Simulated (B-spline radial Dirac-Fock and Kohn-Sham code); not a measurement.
## Scattering functions of Po¹⁸⁺

System: polonium as Po¹⁸⁺, configuration [Kr] 4d10 4f14 5s2 5p4.

The computed values come from a radial atomic solver: relativistic Hartree-Fock (Dirac-Fock) wave functions, averaged over the configuration. f₀ is the Fourier transform of the spherical electron density, S the Waller-Hartree incoherent function, and s = sin θ/λ.

```
s (Å⁻¹)      f₀       S
      0  66.000   0.000
    0.1  65.193   0.719
   0.12  64.845   1.024
   0.14  64.438   1.375
   0.17  63.723   1.980
   0.21  62.589   2.910
   0.26  60.918   4.224
   0.32  58.611   5.938
   0.39  55.625   8.016
   0.48  51.545  10.675
   0.59  46.540  13.783
   0.72  41.004  17.187
   0.89  34.740  21.173
   1.09  28.827  25.274
   1.33  23.507  29.586
   1.63  19.015  34.331
   1.99  15.793  39.308
   2.44  13.322  44.338
   2.99  10.879  48.714
   3.67   8.271  52.366
   4.49   6.194  55.434
    5.5   4.946  58.083
   6.74   4.113  60.282
```

f₀ starts at the number of electrons, 66, and has fallen to half at s ≈ 0.95 Å⁻¹. The sum of ⟨r²⟩ over the electrons is 11.09 bohr².
